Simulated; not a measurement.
System: CH3Cd, charge 1, singlet. A triplet may lie lower; no result for it is given here. CH3Cd+ (SMILES [CH3][Cd+]).
B3LYP-D3(BJ)/def2-TZVP minimum from the program:
```
C
H 1 1.0845
H 1 1.0845 2 115.26
H 1 1.0845 2 115.26 3 -138.11
Cd 1 2.2011 2 102.77 4 -110.94
```
Charge +1, spin multiplicity 1.

Total energies in def2-SVP, 18 correlated electrons, 5 frozen orbitals. Radicals and triplets start from unrestricted determinants; spin-orbit coupling is neglected. Correlated methods leave the cores frozen (noble-gas shells, and filled d and f shells in the p block). Past Kr the def2 sets carry scalar-relativistic core potentials. The restricted determinant of CH3Cd+ ([CH3][Cd+], singlet) is unstable towards broken spin symmetry in at least one set run. The spin of CH3Cd+ ([CH3][Cd+], singlet) was assumed, and the state is the lowest solution found for it.

| method | program | energy (Eh) | minus CCSDT(Q) (mEh) |
|---|---|---|---|
| HF | unnamed code | -206.13585 | 435.53 |
| MP2 | unnamed code | -206.55182 | 19.56 |
| CCSD | unnamed code | -206.55946 | 11.92 |
| CCSD(T) | unnamed code | -206.57057 | 0.81 |
| CCSDT(Q) | unnamed code | -206.57138 | 0.00 |

Rough core times of the program's runs on a shared machine: CCSD(T) under 20 s, CCSDT(Q) 80 s.
